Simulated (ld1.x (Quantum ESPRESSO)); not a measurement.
Values are calculated unless marked as measured or tabulated.
**Hardness and transferability of assorted potentials**

Generated with ld1.x 7.5 (TM, RRKJ, ultrasoft, PAW), atompaw 4.2 or ONCVPSP 4.0.1. The cutoff is in Ry: for ld1.x and atompaw files where the sum of valence levels is converged to 10 mRy in a Bessel basis, for ONCV files where the hardest occupied wave has 1 mHa per electron of residual kinetic energy. The error is the largest all-electron minus pseudo excitation energy over each file’s own four to seven test configurations (ionisations up to +4, promotions, holes and added fractions of an electron), all of which were solved. The labels leave out finer settings (local radius, basis sizes, second energies), which also bear on the numbers. Spin-polarised tests are not counted. The rows are a selection from randomly drawn settings: files with unsolved tests, undetermined cutoffs or missed reference levels are left out.

A true bound ghost makes a file unfit for plane-wave use even where its test errors are small: the radial tests pick states by their node count and pass the ghost by.

```csv
element,potential,cutoff (Ry),largest error (meV),bound ghosts
P,"TM, PBE, scalar-relativistic, rc 1.50/1.45 (sp), local smoothed, core correction yes, reference 3s2 3p3",35,+205,none
Co,"TM, LDA (PZ), scalar-relativistic, rc 1.70/1.20/1.40/1.70 (spdf), local d, core correction yes, reference 3p6 3d7 4s2 4p0",140,-217,s
Ru,"TM, PBEsol, scalar-relativistic, rc 1.50/1.45/1.35 (spd), local s, core correction yes, reference 4s2 4p6 4d7 5s0 5p0",70,+1183,none
At,"TM, BP86, fully relativistic, rc 1.80/2.30/2.40 (spd), local s, core correction yes, reference 6s2 6p3.5",35,-37,none
```

Q: Fill in the row for I: TM semilocal, PW91, scalar-relativistic, rc 1.50/1.75 (sp), local s, core correction no, reference 5s2 5p5.

A: cutoff 55 Ry, largest error +10.0 meV, bound ghosts: none.

Q: Fill in the row for Ag: TM, LDA (PZ), scalar-relativistic, rc 1.35/1.25/1.80 (spd), local p, core correction yes, reference 4s2 4p6 4d10 5s0 5p0.

A: cutoff 100 Ry, largest error +623 meV, bound ghosts: none.

Time and hardware: 6 timed runs behind this took 0.91 to 5.2 s of wall time each (median 1.8 s), on one thread (processor not recorded).
